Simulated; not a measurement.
O4+, configuration 1s1 2s2 2p1 (not the ground configuration).

All-electron calculation, Dirac Kohn-Sham, exchange-only LDA, spin-unpolarised, spherical densities, point nucleus; open shells fill j = l - 1/2 first. Program: a radial shooting solver on a logarithmic mesh with Libxc functionals.

Energy parts (hartree):
total: -47.16069
kinetic: 47.24331
electron-nucleus: -102.59978
Hartree: 11.72202
exchange: -3.52624

Orbitals (lengths in bohr, moments of r in powers of bohr; r(90%) holds 90 % of the orbital's charge):
orbital,occ.,eigenvalue (hartree),r(90%)
1s1/2,1,-25.01632,0.343
2s1/2,2,-4.00492,1.36
2p1/2,1,-3.58792,1.27
2p3/2,0,-3.58413,1.27
3s1/2,0,-1.34694,3.35
3p1/2,0,-1.22617,3.39
3p3/2,0,-1.22538,3.39

The highest occupied level is 2p1/2 at -97.632 eV. The density falls to 0.001 e/bohr^3 at r = 2.12 bohr. Summed over all electrons, <r^2> = 2.624 bohr^2, which gives a Langevin (diamagnetic) susceptibility term of -2.08 x 10^-6 cm^3/mol.

Timing: the calculation behind this took 0.05 s of wall time on one thread (processor not recorded).
